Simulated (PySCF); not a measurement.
GaH₂F, SMILES [GaH2][F]. Atoms are numbered in the order given.

```xyz
4

Ga     0.0000     0.0000     0.3496
H      0.0000     1.4259     0.9729
H      0.0000    -1.4259     0.9729
F      0.0000     0.0000    -1.4205
```
Charge 0, spin multiplicity 1.

The structure is a stationary point at B3LYP-D3(BJ)/def2-TZVP.

These are CAM-B3LYP/def2-TZVPD (PySCF) values and carry that method's errors.

Mulliken values depend strongly on the basis, most of all with diffuse functions as here. ESP charges are fitted to the potential on shells at 1.4 to 2.0 van der Waals radii. Atomic charges (e):

```tsv
atom	ESP fit	Mulliken	meta-Löwdin	IAO
Ga1	0.83	0.61	0.67	0.84
H2	-0.20	-0.13	-0.07	-0.14
H3	-0.20	-0.13	-0.07	-0.14
F4	-0.44	-0.36	-0.53	-0.55
```
